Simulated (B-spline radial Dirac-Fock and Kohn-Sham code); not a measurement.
## Elastic scattering of 100 eV electrons by the U atom

Level of theory: relativistic (Dirac) partial waves in the static field of the Dirac-Fock atom with Furness-McCarthy exchange, without polarisation or absorption potentials; a B-spline atomic structure program. Below a few hundred eV the neglected polarisation potential matters, most of all at small angles.

```csv
θ (°),dσ/dΩ (Å²/sr),Sherman function
0,52.5,0.000
1,52.0,0.000
2,50.6,0.001
3,48.4,0.001
5,41.9,0.002
7,33.8,0.002
10,21.9,0.003
15,8.12,0.000
20,2.26,-0.029
25,0.534,-0.167
30,0.326,-0.197
40,0.743,0.071
50,0.666,0.188
60,0.226,0.402
70,0.0975,-0.046
80,0.353,-0.237
90,0.511,-0.201
100,0.363,-0.183
110,0.221,-0.035
120,0.306,0.125
130,0.352,0.141
140,0.141,0.182
150,0.0682,-0.197
160,0.679,-0.058
170,1.74,-0.019
180,2.28,0.000
```

The total elastic cross section is 10.5 Å², the first transport cross section 4.66 Å² and the second, weighted with (3/2) sin²θ, 4.58 Å². The mean deflection is ⟨1 − cos θ⟩ = 0.446, and 21 % of the collisions scatter beyond 90°.

On this grid of angles the cross section has minima near 30°, 70°, 110°, 150°, from interference among the few low partial waves with large phase shifts.

Phase shifts modulo π (rad) for κ = −1 to −5: -0.222, 0.338, 0.622, 0.215, -1.320.

Values without a named source are computed, but for edge energies of neutral atoms, which are taken from tables.
